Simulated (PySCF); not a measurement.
# Radial density of Lr⁹⁴⁺ (lawrencium, charge +94)

UHF, [He] 2s2 2p5, 2P determinant. All numbers are calculated (PySCF 2.14, the spin-free X2C one-electron Hamiltonian (Gaussian nucleus), in an uncontracted even-tempered set (18 s from 89 bohr⁻², ratio 2.2; 13 p from 120 bohr⁻², ratio 2.2; 5 d from 440 bohr⁻², ratio 2.4; 5 f from 660 bohr⁻², ratio 2.4; 4 g from 990 bohr⁻², ratio 2.4)).

```csv
r (bohr),4πr²ρ (e/bohr),4πr²(ρα − ρβ)
0.0107,128.6,4.5417
0.0180,107.2,12.0861
0.0303,143.5,20.3341
0.0509,113.0,15.2800
0.0856,20.72,2.8840
0.144,0.3375,0.0517
0.242,0.0001004,0.0000
```

Densities and radii are taken from the X2C orbitals without a picture-change correction, which distorts them close to the nucleus.

Spin-orbit coupling, absent here, splits the open shell strongly.
